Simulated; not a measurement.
A geometry optimisation was started from the structure below. Ge3H7 (intended: SMILES [GeH3][GeH][GeH3]), every atom displaced at random, sigma 0.20 A.

```xyz
10

Ge     1.9873     0.5086     0.0274
Ge    -0.0874    -0.4911    -0.9297
Ge    -2.1146     0.2273     0.0003
H      3.1429    -0.7302     0.7703
H      2.1277     1.1373     1.1930
H      3.1035     1.1283    -0.9822
H      0.2744    -1.9395    -1.3023
H     -2.8257    -1.2613     0.2685
H     -3.5627     0.9793    -0.8004
H     -2.0456     0.4412     1.7552
```
Charge 0, spin multiplicity 2.

Describe the outcome of relaxing it with PBE0/def2-TZVP, unrestricted as run.

After 35 energy evaluations the energy has fallen by 70.1 kcal/mol and the intended bonds are there. Against the start: Newly counted as bonds: Ge1–H4 (1.85 → 1.54 Å), Ge3–H9 (1.82 → 1.54 Å). The end point (Cs): minimum.

Final geometry:
```xyz
10

Ge     2.0490     0.2608     0.1515
Ge    -0.0279     0.0844    -1.0865
Ge    -2.0574    -0.0418     0.2332
H      2.3533    -1.0267     0.9419
H      1.9486     1.4321     1.1418
H      3.2119     0.5255    -0.8185
H      0.0355    -1.0582    -2.1279
H     -2.1373    -1.3569     1.0329
H     -3.2844     0.0449    -0.6893
H     -2.0916     1.1357     1.2210
```

At the end point <S²> = 0.75. Bonds are judged by distance (1.2 times the sum of covalent radii, 1.32 for bridging hydrogen, 1.5 where pieces are held stiffly; atoms across a flat four-ring of two O, N, S or halogen bridges, and doubly bridged s-block atoms, are not joined).
